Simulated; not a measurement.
Reactions of `CBC(C)Cl`.

Isolated molecules relaxed with PBE0-D4/def2-TZVP; ΔE leaves out vibrations. CBS: MP2 limit from def2 TZ/QZ plus the TZ coupled-cluster correction, frozen cores. This one scheme is used for every species. DFT in def2-TZVPP. def2 core potentials past Kr. For Ga, I outer-core shells are correlated without core-valence functions, which leaves a few kJ/mol of doubt a bond. Scalar relativity is left out up to krypton. Each species was taken in one conformer, which may not be the lowest. Close contacts that the SMILES don't draw, and that count in the energies: Cl···B 2.30 Å in `CBC(C)Cl`; Cl···B 2.13 Å in `BC(C)Cl`.

| reaction | PBE0-D4 (kJ/mol) |
| --- | --- |
| `CBC(C)Cl` + `CC(=O)O` → `CBOC(C)=O` + `CCCl` | -96 |
| `CBC(C)Cl` + HI → `CC(Cl)I` + `BC` | 72 |
| `CBC(C)Cl` + `[SiH3]N[SiH3]` → `CBN([SiH3])[SiH3]` + `CCCl` | -107 |
| `CBC(C)Cl` + `C[SiH](O)[SiH3]` → `CB[SiH](O)[SiH3]` + `CC(C)Cl` | 60 |
| `CBC(C)Cl` + `[CH3][GaH][F]` → `C[BH][GaH][CH3]` + `CC(F)Cl` | 196 |
| `CBC(C)Cl` + `CCCCCC` → `CCCC(C)CC` + `BC(C)Cl` | 41 |
| `CBC(C)Cl` + `CN[SiH]([SiH3])Cl` → `BC(C)Cl` + `CN(C)[SiH]([SiH3])Cl` | 70 |

Q: Give the CCSD(T)/CBS values in the same order. (Estimate.)

A: The calculation gave: -104, 60, -110, 62, 204, 38, 71 kJ/mol.

Largest T1 diagnostic: 0.015, for `CC(=O)O`.

Wall-clock times of runs on species here: PBE0-D4/def2-TZVP vibrational analysis (15 runs), 3.6 s to 9.1 min each. They ran on 2 to 8 threads of various AMD EPYC, Arm Neoverse and Intel Xeon processors (where recorded), plus one NVIDIA H100 GPU for one of the runs. Some shared hosts and GPUs; development build.
